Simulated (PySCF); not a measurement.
The PySCF input:
```python
from pyscf import gto, scf, dft

mol = gto.M(
    atom='''
C    -0.000000   -0.000000   -0.646241
N     0.000000    0.000000    0.553921
''',
    basis='cc-pvdz',
    charge=-1,
    spin=0,
    verbose=3,
)

mf = dft.RKS(mol)
mf.xc = 'pbe0'
mf.disp = 'd4'
mf.kernel()
mf.analyze()
```

Task: What does this run give for the nuclear repulsion energy, HOMO-LUMO gap, HOMO energy, number of basis functions, total energy?

Result: 
```yaml
nuclear_repulsion_energy: 18.5187 Eh
HOMO-LUMO gap: 9.45 eV
HOMO energy: -0.01 eV
number_of_basis_functions: 28
total_energy: -92.723471 Ha
```
The basis has no diffuse functions, which an anion needs: the HOMO lies too high, and the LUMO is unbound, so the gap reflects the basis and isn't a property of CN⁻.
